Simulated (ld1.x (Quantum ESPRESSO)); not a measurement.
Pseudopotential generation for Zn: TM, Wu–Cohen, fully relativistic.

ld1.x (Quantum ESPRESSO) 7.5 input, shortened:

```
&input
   title='Zn', zed=30., rel=2, dft='WC', iswitch=3,
   config='[Ar] 3d10 4s2 4p0', rel_dist='average'
 /
 &inputp
   pseudotype=2, tm=.true., lloc=0,
   nlcc=.true., new_core_ps=.true., rcore=0.55
 /
3
3P  2  1   6.00   0.00  1.15  1.15  0.0
3D  3  2  10.00   0.00  1.10  1.10  0.0
3S  1  0   2.00   0.00  1.15  1.15  0.0
 &test
   configts(1)='3s2 3p6 3d10 4s2 4p0'
 /
```

Open shells are filled in proportion to 2j + 1 (rel_dist='average').

Occupied shells without a wave of their own: 4s. They enter only through the test configuration that unscreens the potential, and ld1.x also counts them in the model core charge.

(1) Does the potential have ghost states?

(2) Tests: 3s2 3p6 3d10 4s1 4p0; 3s2 3p6 3d10 4s0 4p0; 3s2 3p6 3d9 4s0 4p0; 3s2 3p6 3d9 4s2 4p1; 3s2 3p6 3d10 4s0 4p2; 3s2 3p6 3d10 4s1.5 4p0; 3s2 3p5 3d10 4s2 4p0. Which has the largest error in its energy relative to the reference configuration, and how large is it?

Answers

(1) No extra level below or beside the all-electron valence levels (p1/2, p3/2, d3/2, d5/2, s, f tested).

(2) 3s2 3p6 3d9 4s0 4p0, with -7513 meV (all-electron minus pseudo) on +68.82 eV.

ld1.x takes every shell without a wave as core, so the model core holds the 4s electrons as well and exchange and correlation see them twice. This cancels in the reference configuration, but the file is broken for other ones, and its errors say nothing about a proper core correction.

The run behind this needed 2.1 s of wall time on one thread (processor not recorded).
